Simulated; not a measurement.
## Molecular dynamics of C₂H₇FSi₂

Input file:

```yaml
crystal:
  periodic: [false, false, false]
  atoms:
    - { symbol: C, position_ang: [-0.660287, -0.696251, 1.347214] }
    - { symbol: C, position_ang: [0.480413, -0.402636, 0.30046] }
    - { symbol: F, position_ang: [1.636172, -1.114813, 0.661798] }
    - { symbol: Si, position_ang: [0.757216, 1.487134, 0.039776] }
    - { symbol: Si, position_ang: [-0.104364, -0.698492, -1.511979] }
    - { symbol: H, position_ang: [-1.576686, -0.147345, 1.082226] }
    - { symbol: H, position_ang: [-0.894192, -1.772506, 1.375759] }
    - { symbol: H, position_ang: [-0.348957, -0.388216, 2.358114] }
    - { symbol: H, position_ang: [1.650027, 1.664391, -1.099388] }
    - { symbol: H, position_ang: [-0.522713, 2.03415, -0.390072] }
    - { symbol: H, position_ang: [-1.260545, 0.163877, -1.717449] }
    - { symbol: H, position_ang: [0.920916, -0.184592, -2.41226] }
magnetization:
  spin_polarized: true
basis:
  gaussian: { orbitals: STO-3G }
hamiltonian:
  xc: b3lyp
  dispersion: d4
md:
  timestep: 0.5
  n_steps: 157
  ensemble: nvt_nose_hoover
  temperature: 300.0
  initial_velocities: maxwell_boltzmann
  seed: 700351
  nose_hoover: { tau: 100.0, chain_length: 5 }
```

Run as:

```bash
$ dft run input.yaml --threads 1 --pin off --max-ram 2048MiB --backend cpu --events-out ev --progress --plain --runs-dir out
```

It starts from a relaxed structure.

Output, in part (step lines, the closing report, with atoms numbered from 0):

```
md step     0: t =     0.00 fs  T =   300.0 K  F+E_penalty+E_count = -20409.97351045 eV  E_kin = 0.387780 eV  conserved = -20409.58573046 eV  (67 SCF iters)
[... lines left out ...]
Total energy: -20409.70552093 eV, -750.0428436989 hartree
Atom 0 at    -0.668421    -0.756542     1.357899 Å, force    -1.349606     0.516630     0.813528 eV/Å
Atom 1 at     0.466495    -0.406449     0.311584 Å, force     0.391272     0.314953     0.363301 eV/Å
Atom 2 at     1.630427    -1.105857     0.673991 Å, force     0.156766     0.086596     0.026790 eV/Å
Atom 3 at     0.753747     1.533186    -0.003355 Å, force    -0.179868    -1.203754     0.702544 eV/Å
Atom 4 at    -0.076521    -0.690399    -1.481471 Å, force     0.213601    -0.153014    -0.297244 eV/Å
Atom 5 at    -1.058128     0.145083     1.935680 Å, force     0.642831    -0.975062    -0.750045 eV/Å
Atom 6 at    -1.548968    -1.215308     0.854299 Å, force     0.308892     0.255305     0.180561 eV/Å
Atom 7 at    -0.326135    -1.505840     2.109595 Å, force     0.198668     0.410003    -0.427432 eV/Å
Atom 8 at     1.600563     1.483817    -1.187779 Å, force    -0.189313     0.315313    -0.357951 eV/Å
Atom 9 at    -0.602706     1.911957    -0.391572 Å, force     0.127370     0.207360    -0.410643 eV/Å
Atom 10 at    -1.319955    -0.012047    -1.756994 Å, force    -0.149279     0.191139    -0.080469 eV/Å
Atom 11 at     0.915101    -0.351443    -2.504249 Å, force    -0.171334     0.034530     0.237060 eV/Å
Dipole moment:    -0.162196    -0.063456    -0.059584 e Å
```

The steps, from the saved trajectory:

```
time (fs)  T (K)  potential energy less start (eV)  conserved less start (meV/atom)
        0    300                             0.000                             0.00
      2.5    219                             0.106                             0.13
        5    212                             0.115                             0.04
      7.5    160                             0.182                             0.11
       10    172                             0.167                             0.07
     12.5    192                             0.142                             0.08
       15    174                             0.165                             0.06
     17.5    128                             0.226                             0.11
       20    147                             0.200                             0.04
     22.5     89                             0.278                             0.14
       25    145                             0.204                             0.05
     27.5    140                             0.213                             0.10
       30    154                             0.196                             0.07
     32.5    149                             0.204                             0.08
       35    109                             0.257                             0.10
     37.5    118                             0.247                             0.11
       40    175                             0.175                             0.04
     42.5    145                             0.216                             0.12
       45    170                             0.185                             0.04
     47.5    104                             0.274                             0.12
       50    103                             0.276                             0.09
     52.5    124                             0.250                             0.08
       55    124                             0.253                             0.09
     57.5    149                             0.223                             0.08
       60    151                             0.224                             0.06
     62.5     95                             0.299                             0.13
       65    130                             0.255                             0.05
     67.5     99                             0.299                             0.13
       70    147                             0.239                             0.07
     72.5    158                             0.229                             0.09
       75    137                             0.260                             0.09
     77.5    132                             0.270                             0.10
```

All steps were run. The conserved energy stayed within 0.15 meV per atom of its start (net change 0.092 meV per atom), so the integration is sound. The mean temperature of the second half is 56 % below the set value. A run of 0.079 ps of so small a system gives no equilibrium averages. Limits of this set-up: minimal basis.

The same pairs are bonded in the first frame and the last. Pairs count as bonded within 1.25 times the sum of covalent radii (0.12 Å more for H–H).

Last frame:

```xyz
12
Properties=species:S:1:pos:R:3
C -0.668 -0.756 1.358
C 0.467 -0.406 0.312
F 1.630 -1.106 0.674
Si 0.754 1.533 -0.003
Si -0.076 -0.690 -1.482
H -1.058 0.145 1.936
H -1.549 -1.215 0.854
H -0.326 -1.506 2.110
H 1.601 1.484 -1.188
H -0.603 1.912 -0.392
H -1.320 -0.012 -1.757
H 0.915 -0.351 -2.504
```

The run took 12 min on 1 thread of Arm Neoverse V1, with other jobs on the host, peak memory 0.16 GiB.
